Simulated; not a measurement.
Species: Pu10+. Configuration: [Hg] 5f2 6p2.

All-electron calculation, scalar-relativistic Kohn-Sham, PBE, spin-unpolarised, spherical densities, point nucleus. Program: a radial shooting solver on a logarithmic mesh with Libxc functionals.

Energy parts (hartree):
| part | energy |
|---|---|
| total | -29546.5611 |
| kinetic | 35140.4798 |
| electron-nucleus | -74686.6823 |
| Hartree | 10484.8050 |
| exchange-correlation | -485.1636 |

Orbitals (lengths in bohr, moments of r in powers of bohr):
orbital  occ.  eigenvalue (hartree)      <r>      <r^2>
1s          2             -4504.170  0.01320  0.0002455
2s          2             -853.6693  0.05542   0.003660
2p          6             -704.0597  0.05200   0.003317
3s          2             -221.2299   0.1430    0.02345
3p          6             -179.9479   0.1479    0.02540
3d         10             -145.4922   0.1347    0.02119
4s          2             -61.21752   0.3090     0.1077
4p          6             -47.74849   0.3339     0.1265
4d         10             -34.66041   0.3459     0.1376
4f         14             -20.94472   0.3399     0.1349
5s          2             -17.94424   0.6362     0.4520
5p          6             -13.70051   0.7145     0.5718
5d         10              -9.32025   0.8215     0.7623
6s          2              -6.70779    1.281      1.817
6p          2              -5.42004    1.468      2.388
5f          2              -5.17164    1.058      1.286

The highest occupied level is 5f at -140.73 eV. The density falls to 0.001 e/bohr^3 at r = 2.71 bohr. Summed over all electrons, <r^2> = 27.62 bohr^2, which gives a Langevin (diamagnetic) susceptibility term of -21.9 x 10^-6 cm^3/mol. For comparison, the ionisation energy in NIST's Atomic Spectra Database is 159 eV (theoretical). In exact Kohn-Sham theory the highest level is minus the ionisation energy; the functional's error, spin-orbit coupling or QED terms that a run lacks, the filling of open shells and the uncertainty of a tabulated value can all part the two.

Beside tabulated values, note that spin-unpolarised runs miss the spin-polarisation part of the exchange energy of open shells, and scalar-relativistic runs lack spin-orbit coupling.

Run time: the calculation behind this took 0.24 s on one thread (processor not recorded).
